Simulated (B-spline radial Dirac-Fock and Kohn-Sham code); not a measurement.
# Binding energies of Th⁺

System: the Th⁺ ion, [Rn] 6d1 7s2; nuclear rms radius 5.7848 fm (A = 232).

Input of the calculation (task.json; shells as n, l, electrons):

```json
{"items": [{
  "Z": 90,
  "q": 1,
  "cfg": [[1, 0, 2], [2, 0, 2], [2, 1, 6], [3, 0, 2], [3, 1, 6], [3, 2, 10], [4, 0, 2], [4, 1, 6], [4, 2, 10], [4, 3, 14], [5, 0, 2], [5, 1, 6], [5, 2, 10], [6, 0, 2], [6, 1, 6], [6, 2, 1], [7, 0, 2]],
  "A": 232,
  "rrms": 5.7848,
  "do": ["binding"]
}]}
```

Launch: `python xray_run.py task.json out`

Calculated with a radial B-spline solver, using ΔSCF Dirac-Fock with Breit, self-energy and vacuum polarisation, finite nucleus, configuration average. Electron correlation is not included. Energies are counted from the vacuum level.

All terms are in eV, carry their sign (relaxation lowers the binding energy) and add up to the binding energy; ⟨r⟩ is the mean radius of the orbital in the initial state.

```csv
subshell,−ε (Koopmans),relaxation,Gaunt,retardation,self-energy,vacuum polarisation,binding energy,⟨r⟩ (bohr)
K,110442.9,-102.36,-491.76,47.31,-312.32,75.52,109659.3,0.014
L1,20648.8,-61.08,-58.89,4.51,-50.24,11.66,20494.8,0.058
L2,19869.1,-66.78,-99.74,9.72,-3.81,1.24,19709.7,0.048
L3,16432.0,-61.09,-63.92,15.02,-4.51,-0.36,16317.2,0.057
M1,5262.3,-34.18,-11.38,0.84,-11.76,2.71,5208.6,0.152
M2,4909.3,-35.73,-19.48,1.56,-1.16,0.31,4854.8,0.143
M3,4113.6,-32.61,-11.99,2.99,-1.16,-0.12,4070.7,0.161
M4,3553.4,-36.25,-8.61,0.82,0.80,-0.13,3510.1,0.139
M5,3391.5,-35.21,-5.97,0.90,0.39,-0.12,3351.5,0.144
N1,1373.4,-15.40,-2.46,0.18,-3.07,0.71,1353.3,0.331
N2,1214.3,-15.53,-4.38,0.33,-0.22,0.07,1194.6,0.330
N3,1006.6,-13.90,-2.38,0.69,-0.22,-0.04,990.7,0.365
N4,751.0,-14.12,-1.26,0.09,0.26,-0.04,736.0,0.363
N5,712.3,-13.63,-0.65,0.11,0.16,-0.04,698.3,0.374
N6,375.8,-14.31,0.24,-0.11,0.23,-0.03,361.8,0.367
N7,366.1,-14.05,0.52,-0.10,0.19,-0.03,352.6,0.372
O1,322.3,-5.94,-0.44,0.02,-0.70,0.17,315.4,0.702
O2,259.2,-5.73,-0.81,0.05,0.00,0.01,252.7,0.733
O3,211.7,-5.06,-0.36,0.13,-0.01,-0.02,206.4,0.808
O4,115.8,-4.49,-0.05,-0.01,0.09,-0.02,111.3,0.914
O5,108.6,-4.31,0.05,0.00,0.07,-0.01,104.4,0.941
P1,63.65,-1.72,-0.06,0.00,-0.13,0.03,61.77,1.552
P2,43.05,-1.59,-0.12,0.00,0.02,0.00,41.37,1.721
P3,34.35,-1.27,-0.04,0.02,0.01,-0.01,33.07,1.930
"P4,5",12.71,-0.50,0.02,0.00,0.02,0.00,12.24,2.881
Q1,11.53,-0.19,-0.01,0.00,-0.02,0.00,11.32,3.878
```

For the deepest level, K (1s), the Breit terms make up -0.405 % of the binding energy, QED -0.216 % and orbital relaxation -0.093 %.
